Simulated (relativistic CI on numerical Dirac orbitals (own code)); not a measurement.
Radial Dirac CI calculation of Rh29+.

Command:

```sh
python run_levels.py task.json out
```

Input:

```
atom Rh  Z=45  charge=29  electrons=16
nucleus A=103  rms_radius_fm=4.4945
hamiltonian dirac-coulomb  breit=on  qed=on  c_scale=1
orbitals kli  potential=per-configuration
slater_scale 0.6
correlation none
mixing on
grid step=0.0125 r_max=3.9
scf mixing=0.4 start=green max_iterations=150 tolerance=2e-08 node_fill=0
configurations
  [Ne] 3s2 3p4
  [Ne] 3s 3p5
  [Ne] 3s2 3p3 3d
  [Ne] 3p6
  [Ne] 3s2 3p2 3d2
end
```

Output:

```
SCF 1: [Ne] 3s2 3p4
 iter      energy (Ha)   residual   last orbital (Ha)
    1     -4147.465023   4.04e+00    -83.69197
    2     -4167.345027   2.33e+00    -73.66966
    3     -4177.215946   5.63e-02    -61.78913
    4     -4177.213683   3.23e-02    -61.88020
    5     -4177.218058   4.51e-04    -61.70697
    6     -4177.218031   1.96e-05    -61.70954
    7     -4177.218030   4.97e-06    -61.70959
    8     -4177.218030   3.02e-08    -61.70957
    9     -4177.218030   1.21e-08    -61.70957
SCF 2: [Ne] 3s 3p5
 iter      energy (Ha)   residual   last orbital (Ha)
    1     -4142.284970   4.07e+00    -83.69197
    2     -4162.717265   2.35e+00    -73.55537
    3     -4172.812623   5.74e-02    -61.57709
    4     -4172.812240   2.95e-02    -61.66984
    5     -4172.815730   1.49e-04    -61.49639
    6     -4172.815733   8.49e-05    -61.49756
    7     -4172.815739   4.87e-06    -61.49713
    8     -4172.815739   4.15e-08    -61.49711
    9     -4172.815739   1.33e-08    -61.49711
SCF 3: [Ne] 3s2 3p3 3d
 iter      energy (Ha)   residual   last orbital (Ha)
    1     -4141.161239   4.06e+00    -81.43963
    2     -4161.764356   2.34e+00    -70.05503
    3     -4171.941721   6.30e-02    -56.83806
    4     -4171.942097   3.57e-02    -56.96042
    5     -4171.947026   2.66e-04    -56.75759
    6     -4171.947018   6.71e-05    -56.75959
    7     -4171.947023   7.28e-06    -56.75978
    8     -4171.947023   5.18e-08    -56.75973
    9     -4171.947023   1.48e-08    -56.75972
SCF 4: [Ne] 3p6
 iter      energy (Ha)   residual   last orbital (Ha)
    1     -4136.574490   4.10e+00    -83.69197
    2     -4157.609089   2.37e+00    -73.44329
    3     -4167.945152   6.19e-02    -61.36225
    4     -4167.945138   3.68e-02    -61.47904
    5     -4167.949971   5.63e-04    -61.28433
    6     -4167.949942   4.60e-05    -61.28751
    7     -4167.949938   6.34e-06    -61.28767
    8     -4167.949939   5.04e-08    -61.28764
    9     -4167.949939   2.66e-08    -61.28764
   10     -4167.949939   2.13e-10    -61.28764
SCF 5: [Ne] 3s2 3p2 3d2
 iter      energy (Ha)   residual   last orbital (Ha)
    1     -4134.627634   4.10e+00    -81.43963
    2     -4155.996258   2.36e+00    -69.90575
    3     -4166.495160   6.75e-02    -56.57358
    4     -4166.500260   2.77e-02    -56.70059
    5     -4166.503006   3.56e-04    -56.49909
    6     -4166.503036   7.22e-05    -56.49925
    7     -4166.503043   4.06e-06    -56.49908
    8     -4166.503043   4.98e-08    -56.49905
    9     -4166.503043   3.14e-08    -56.49905
   10     -4166.503043   3.96e-10    -56.49905
orbital energies (Ha): 1s -901.2809  2s -176.3369  2p1/2 -167.8221  2p3/2 -162.3877  3s -66.0558  3p1/2 -62.9710  3p3/2 -61.7096
configuration averages (Ha): Dirac-Coulomb, Breit, QED
  3s2 3p4                      -4177.218030    2.839679    2.062643
  3s 3p5                       -4172.815739    2.848427    2.037778
  3s2 3p3 3d                   -4171.947023    2.811189    2.061100
  3p6                          -4167.949939    2.858054    2.013000
  3s2 3p2 3d2                  -4166.503043    2.783822    2.059567
levels: no., configuration, term, J, E (cm-1), weight
   1 3s2 3p4                3P   2                0.0  0.73
   2 3s2 3p4                1S   0            45011.2  0.58
   3 3s2 3p4                3P   1           256326.8  1.00
   4 3s2 3p4                1D   2           285036.4  0.73
   5 3s2 3p4                3P   0           558755.2  0.58
   6 3s 3p5                 3P*  2           969259.2  0.69
   7 3s2 3p3 3d             5D*  1           995676.6  0.20
   8 3s2 3p3 3d             3F*  2          1009800.2  0.32
   9 3s2 3p3 3d             3F*  3          1021505.2  0.28
  10 3s2 3p3 3d             3P*  0          1023158.2  0.48
  11 3s2 3p3 3d             3F*  4          1069669.7  0.42
  12 3s 3p5                 3P*  1          1084815.1  0.29
  13 3s2 3p3 3d             3D*  2          1111845.9  0.31
  14 3s2 3p3 3d             3D*  3          1137962.4  0.23
lowest total energy -4173.221195 Ha
end: converged
```

Against the reference input this run has: Slater scale 0.6, node fill of the KLI weights 0. The reference run ends at -4173.337091 Ha with Breit and QED terms.

Run time about 0.15 s of CPU on one thread of Neoverse-V1 (shared host).
